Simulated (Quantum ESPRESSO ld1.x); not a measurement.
Species: U XXXVIII. Configuration: [Kr] 4d10 4f9.

All-electron calculation, scalar-relativistic Kohn-Sham, LDA (Slater exchange, Perdew-Zunger correlation), spin-polarised, spherical densities, point nucleus; open shells are filled with parallel spins first. Program: ld1.x of Quantum ESPRESSO 7.5.

Energy parts (hartree):
part                      energy
total                 -27225.338
kinetic                32170.032
electron-nucleus      -66257.371
Hartree                 7266.267
exchange-correlation    -404.266

Orbitals (lengths in bohr, moments of r in powers of bohr; <r^-3> diverges for s and p1/2; r(max) is where P^2 peaks):
| orbital | occ. | eigenvalue (hartree) | <r^-3> | <r^2> | r(max) |
|---|---|---|---|---|---|
| 1s up | 1 | -4313.44 | - | 0.0002615 | 0.0081 |
| 1s down | 1 | -4313.44 | - | 0.0002615 | 0.0081 |
| 2s up | 1 | -846.448 | - | 0.003907 | 0.048 |
| 2s down | 1 | -846.432 | - | 0.003907 | 0.048 |
| 2p up | 3 | -711.372 | 47530 | 0.003496 | 0.041 |
| 2p down | 3 | -711.358 | 47540 | 0.003495 | 0.041 |
| 3s up | 1 | -249.679 | - | 0.02492 | 0.136 |
| 3s down | 1 | -249.420 | - | 0.02489 | 0.136 |
| 3p up | 3 | -212.139 | 11600 | 0.02668 | 0.140 |
| 3p down | 3 | -211.868 | 11620 | 0.02664 | 0.140 |
| 3d up | 5 | -179.822 | 1290 | 0.02216 | 0.113 |
| 3d down | 5 | -179.606 | 1293 | 0.02211 | 0.113 |
| 4s up | 1 | -96.6832 | - | 0.1095 | 0.301 |
| 4s down | 1 | -96.3218 | - | 0.1097 | 0.301 |
| 4p up | 3 | -83.9296 | 3324 | 0.1250 | 0.318 |
| 4p down | 3 | -83.5927 | 3310 | 0.1253 | 0.318 |
| 4d up | 5 | -71.4237 | 349.2 | 0.1307 | 0.318 |
| 4d down | 5 | -71.0919 | 347.3 | 0.1311 | 0.318 |
| 4f up | 7 | -58.7201 | 82.78 | 0.1175 | 0.269 |
| 4f down | 2 | -58.3403 | 82.49 | 0.1181 | 0.269 |
| 5s up | 0 | -49.7452 | - | 0.3672 | 0.575 |
| 5s down | 0 | -49.5795 | - | 0.3687 | 0.575 |
| 5p up | 0 | -44.6405 | 1222 | 0.4208 | 0.618 |
| 5p down | 0 | -44.4940 | 1214 | 0.4227 | 0.618 |

The highest occupied level is 4f down at -1587.5 eV. Spin moment in Bohr magnetons: 5. The density falls to 0.001 e/bohr^3 at r = 1.03 bohr.

Timing: the run behind this needed 0.82 s on one thread (processor not recorded).
